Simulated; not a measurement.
Ionisation ladder of mercury, from Hg I to Hg XXII. Each ion is in the ground configuration listed by NIST, and IE = E(next ion) - E(this ion). Calculated with a radial shooting solver on a logarithmic mesh with Libxc functionals: scalar-relativistic Kohn-Sham, exchange-only LDA, spin-polarised, spherical densities, point nucleus; open shells are filled with parallel spins first (spin-orbit coupling, left out, can overturn this in heavy ions).

[
 {"species": "Hg I", "configuration": "[Hg]", "E (hartree)": "-19603.5950", "IE, Delta-SCF (eV)": "9.624", "-e(HOMO) (eV)": "6.031", "HOMO": "6s", "<r> HOMO (bohr)": "2.72", "IE, NIST (eV)": "10.438", "kind": "exp.", "error (eV)": "-0.813"},
 {"species": "Hg II", "configuration": "[Xe] 4f14 5d10 6s1", "E (hartree)": "-19603.2413", "IE, Delta-SCF (eV)": "18.460", "-e(HOMO) (eV)": "14.404", "HOMO": "6s up", "<r> HOMO (bohr)": "2.53", "IE, NIST (eV)": "18.757", "kind": "exp.", "error (eV)": "-0.297"},
 {"species": "Hg III", "configuration": "[Xe] 4f14 5d10", "E (hartree)": "-19602.5630", "IE, Delta-SCF (eV)": "34.033", "-e(HOMO) (eV)": "27.530", "HOMO": "5d", "<r> HOMO (bohr)": "1.45", "IE, NIST (eV)": "34.49", "kind": "exp.", "error (eV)": "-0.457"},
 {"species": "Hg IV", "configuration": "[Xe] 4f14 5d9", "E (hartree)": "-19601.3123", "IE, Delta-SCF (eV)": "47.736", "-e(HOMO) (eV)": "40.733", "HOMO": "5d down", "<r> HOMO (bohr)": "1.39", "IE, NIST (eV)": "48.6", "kind": "exp.", "error (eV)": "-0.814"},
 {"species": "Hg V", "configuration": "[Xe] 4f14 5d8", "E (hartree)": "-19599.5580", "IE, Delta-SCF (eV)": "62.335", "-e(HOMO) (eV)": "54.918", "HOMO": "5d down", "<r> HOMO (bohr)": "1.35", "IE, NIST (eV)": "61.2", "kind": "exp.", "error (eV)": "+1.135"},
 {"species": "Hg VI", "configuration": "[Xe] 4f14 5d7", "E (hartree)": "-19597.2673", "IE, Delta-SCF (eV)": "77.675", "-e(HOMO) (eV)": "69.918", "HOMO": "5d down", "<r> HOMO (bohr)": "1.30", "IE, NIST (eV)": "76.6", "kind": "exp.", "error (eV)": "+1.075"},
 {"species": "Hg VII", "configuration": "[Xe] 4f14 5d6", "E (hartree)": "-19594.4127", "IE, Delta-SCF (eV)": "93.607", "-e(HOMO) (eV)": "85.589", "HOMO": "5d down", "<r> HOMO (bohr)": "1.27", "IE, NIST (eV)": "93", "kind": "exp.", "error (eV)": "+0.607"},
 {"species": "Hg VIII", "configuration": "[Xe] 4f14 5d5", "E (hartree)": "-19590.9727", "IE, Delta-SCF (eV)": "115.83", "-e(HOMO) (eV)": "107.14", "HOMO": "5d up", "<r> HOMO (bohr)": "1.23", "IE, NIST (eV)": "114", "kind": "theory", "error (eV)": "+1.9"},
 {"species": "Hg IX", "configuration": "[Xe] 4f14 5d4", "E (hartree)": "-19586.7160", "IE, Delta-SCF (eV)": "133.68", "-e(HOMO) (eV)": "124.71", "HOMO": "5d up", "<r> HOMO (bohr)": "1.20", "IE, NIST (eV)": "134", "kind": "theory", "error (eV)": "-0.3"},
 {"species": "Hg X", "configuration": "[Xe] 4f14 5d3", "E (hartree)": "-19581.8034", "IE, Delta-SCF (eV)": "152.04", "-e(HOMO) (eV)": "142.84", "HOMO": "5d up", "<r> HOMO (bohr)": "1.18", "IE, NIST (eV)": "153", "kind": "theory", "error (eV)": "-1.0"},
 {"species": "Hg XI", "configuration": "[Xe] 4f14 5d2", "E (hartree)": "-19576.2158", "IE, Delta-SCF (eV)": "170.87", "-e(HOMO) (eV)": "161.45", "HOMO": "5d up", "<r> HOMO (bohr)": "1.15", "IE, NIST (eV)": "173", "kind": "theory", "error (eV)": "-2.1"},
 {"species": "Hg XII", "configuration": "[Xe] 4f14 5d1", "E (hartree)": "-19569.9365", "IE, Delta-SCF (eV)": "190.07", "-e(HOMO) (eV)": "180.49", "HOMO": "5d up", "<r> HOMO (bohr)": "1.13", "IE, NIST (eV)": "193", "kind": "semi-emp.", "error (eV)": "-2.6"},
 {"species": "Hg XIII", "configuration": "[Xe] 4f14", "E (hartree)": "-19562.9515", "IE, Delta-SCF (eV)": "280.58", "-e(HOMO) (eV)": "269.42", "HOMO": "5p", "<r> HOMO (bohr)": "0.954", "IE, NIST (eV)": "277", "kind": "semi-emp.", "error (eV)": "+3.7"},
 {"species": "Hg XIV", "configuration": "[Kr] 4d10 4f14 5s2 5p5", "E (hartree)": "-19552.6403", "IE, Delta-SCF (eV)": "303.37", "-e(HOMO) (eV)": "292.15", "HOMO": "5p down", "<r> HOMO (bohr)": "0.942", "IE, NIST (eV)": "307", "kind": "theory", "error (eV)": "-3.6"},
 {"species": "Hg XV", "configuration": "[Kr] 4d10 4f14 5s2 5p4", "E (hartree)": "-19541.4916", "IE, Delta-SCF (eV)": "326.20", "-e(HOMO) (eV)": "315.01", "HOMO": "5p down", "<r> HOMO (bohr)": "0.931", "IE, NIST (eV)": "332", "kind": "theory", "error (eV)": "-5.8"},
 {"species": "Hg XVI", "configuration": "[Kr] 4d10 4f14 5s2 5p3", "E (hartree)": "-19529.5040", "IE, Delta-SCF (eV)": "355.26", "-e(HOMO) (eV)": "343.50", "HOMO": "5p up", "<r> HOMO (bohr)": "0.921", "IE, NIST (eV)": "357", "kind": "theory", "error (eV)": "-1.7"},
 {"species": "Hg XVII", "configuration": "[Kr] 4d10 4f14 5s2 5p2", "E (hartree)": "-19516.4484", "IE, Delta-SCF (eV)": "379.31", "-e(HOMO) (eV)": "367.50", "HOMO": "5p up", "<r> HOMO (bohr)": "0.910", "IE, NIST (eV)": "402", "kind": "theory", "error (eV)": "-22.7"},
 {"species": "Hg XVIII", "configuration": "[Kr] 4d10 4f14 5s2 5p1", "E (hartree)": "-19502.5089", "IE, Delta-SCF (eV)": "403.37", "-e(HOMO) (eV)": "391.60", "HOMO": "5p up", "<r> HOMO (bohr)": "0.900", "IE, NIST (eV)": "429", "kind": "theory", "error (eV)": "-25.6"},
 {"species": "Hg XIX", "configuration": "[Kr] 4d10 4f14 5s2", "E (hartree)": "-19487.6854", "IE, Delta-SCF (eV)": "506.46", "-e(HOMO) (eV)": "478.69", "HOMO": "5s", "<r> HOMO (bohr)": "0.819", "IE, NIST (eV)": "477", "kind": "theory", "error (eV)": "+29.5"},
 {"species": "Hg XX", "configuration": "[Kr] 4d10 4f13 5s2", "E (hartree)": "-19469.0732", "IE, Delta-SCF (eV)": "523.49", "-e(HOMO) (eV)": "510.59", "HOMO": "5s down", "<r> HOMO (bohr)": "0.808", "IE, NIST (eV)": "530", "kind": "theory", "error (eV)": "-6.5"},
 {"species": "Hg XXI", "configuration": "[Kr] 4d10 4f13 5s1", "E (hartree)": "-19449.8352", "IE, Delta-SCF (eV)": "553.66", "-e(HOMO) (eV)": "540.54", "HOMO": "5s up", "<r> HOMO (bohr)": "0.800", "IE, NIST (eV)": "560", "kind": "theory", "error (eV)": "-6.3"},
 {"species": "Hg XXII", "configuration": "[Kr] 4d10 4f13", "E (hartree)": "-19429.4886", "IE, Delta-SCF (eV)": "616.72", "-e(HOMO) (eV)": "594.12", "HOMO": "4f down", "<r> HOMO (bohr)": "0.448", "IE, NIST (eV)": "590", "kind": "theory", "error (eV)": "+26.7"}
]

Reference values: NIST Atomic Spectra Database (exp. = measured, semi-emp. = semi-empirical, theory = theoretical value adopted there). Errors are taken from the NIST values before rounding. The ionisation energy per charge of the ion left behind rises most, in proportion, at Hg XIII ([Xe] 4f14), from 15.839 to 21.583 eV. Against the entries that are not theoretical the mean signed error is -0.9 % and the largest -7.8 %. Open shells are spherical and high-spin; term and fine-structure splittings are not resolved. Spin-orbit splitting is averaged out at the scalar-relativistic level.

Run times: 23 timed runs behind this took 0.23 to 3.9 s of wall time each (median 0.3 s), on one thread (processor not recorded).
